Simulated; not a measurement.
The same path of BFH2O2 + H2 (8 atoms, charge 0, multiplicity 1) was run twice with different band settings. Lost on the way: B1–O2, H7–H8. Made: B1–H7, O2–H8.

Theory: RKS CAM-B3LYP-D4/def2-SVP.

Relaxed end points:

```xyz
8
Properties=species:S:1:pos:R:3
B -0.149 -0.667 -0.129
O 0.021 -0.348 1.180
H -0.809 -0.213 1.651
O 0.900 -0.905 -0.940
H 1.747 -0.826 -0.486
F -1.374 -0.751 -0.642
H 0.213 2.900 1.419
H 0.262 2.139 1.368
```

```xyz
8
Properties=species:S:1:pos:R:3
B 0.047 0.358 -0.372
O 0.046 0.118 1.829
H -0.905 0.006 1.967
O 1.254 -0.145 -0.703
H 1.249 -1.109 -0.758
F -1.047 -0.426 -0.439
H -0.095 1.554 -0.329
H 0.261 0.973 2.226
```

Common settings: movable images 5; climbing image yes; spring 5.0 eV/Å²; optimiser quadratic models (default); start path through a guess of the saddle point; iteration limit 60; end points relaxed.

| run | force threshold |
| --- | --- |
| 1 | 0.05 eV/Å |
| 2 | 0.5 eV/Å |

Q: What does each run give, and how far can it be trusted?

A: Run 1: converged after 54 iterations, highest image 2.148 eV above the first end. Neighbouring images differ by up to 2.1 eV, so the band resolves the path poorly. A vibrational analysis at the climbing image gives one clearly imaginary mode, 1470i cm⁻¹: a first-order saddle point.
Run 2: converged after 17 iterations, highest image 2.193 eV above the first end. The threshold of 0.5 eV/Å is loose, so the images may lie well off the minimum-energy path. The profile has 2 maxima (images 3, 5) with wells between them (image 4): this band takes more than one step, which may be the mechanism or a detour left from its start path. Neighbouring images differ by up to 2.0 eV, so the band resolves the path poorly. The order of the stationary point at the top wasn't checked.
The orbitals stay closed-shell, which can raise the energy where a bond breaks towards radicals; this wasn't checked here.

Wall time of the runs: CAM-B3LYP-D4/def2-SVP relaxation (2 runs, 8 atoms), 13 to 19 s each; CAM-B3LYP-D4/def2-SVP vibrational analysis, 26 s; CAM-B3LYP-D4/def2-SVP path search (2 runs, 8 atoms), 64 s to 3.2 min each. They ran on 2 threads of Intel Xeon 6975P-C (Granite Rapids). Launch command: `dft run input.yaml --threads 2 --pin off --max-ram 3072MiB --backend cpu --events-out ev --progress --plain --runs-dir out`. This isn't a like-for-like benchmark. The hosts were shared with other jobs. The program was a development build.
